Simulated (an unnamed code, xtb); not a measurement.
**Isomers of C2H3BeP in order of energy**

3 gas-phase structures of C2H3BeP, found in a search over its isomers (lower ones may exist). Each was relaxed with GFN2-xTB; where two conformers were screened, the lower at r2SCAN-D4/def2-SVP is listed:

A. `[BeH][C]#CP`, a singlet
B. a singlet given by its coordinates
C. `[BeH][C]1=PC1`, a singlet

B (Å):

| atom | x (Å) | y (Å) | z (Å) |
| --- | --- | --- | --- |
| C | -0.1004 | -0.2428 | 1.8797 |
| C | -0.5972 | -1.4276 | 2.3877 |
| Be | -1.5456 | 0.0870 | 2.9123 |
| P | 0.0240 | 1.3149 | 1.6033 |
| H | -2.5021 | 0.5976 | 3.5671 |
| H | 0.0521 | -1.9504 | 3.0838 |
| H | -1.0053 | -2.1203 | 1.6577 |

Close contacts (Å): C1–C2 1.38, C1–Be3 1.81, C1–P4 1.59, C2–Be3 1.86, Be3–P4 2.38, C2–H6 1.09, C2–H7 1.09, Be3–H5 1.27.

Q: Which do you expect lowest at r2SCAN-D4/def2-SVP, and how would the others follow?

A: Calculated order at r2SCAN-D4/def2-SVP: B (0.000), A (0.678), C (0.720) eV. Less than 1 kcal/mol parts A and C, so the order within that pair means little.

Energies above the lowest of each column, in eV; the last columns are at B3LYP/6-31G* geometries:

```csv
structure,GFN2-xTB,HF/STO-3G,r2SCAN-D4/def2-SVP,B3LYP/6-31G*,CCSD(T)/def2-TZVPP
B,0.000,0.009,0.000,0.000,0.000
A,0.414,0.000,0.678,0.626,0.475
C,0.614,0.819,0.720,0.815,0.701
```

Every level run on B puts it lowest or level with the lowest.

Programs: unnamed code, xtb 6.7.1 (Pople sets with spherical d functions).

Wall-clock times with 7 atoms in the input: unnamed code (15 runs), 0.6 s to 2.2 min each. They ran on 2 threads of Intel Xeon at 2.5 GHz (Skylake/Cascade Lake). Each time covers all that its run computed. The hosts were shared with other jobs. The unnamed code was a development build.
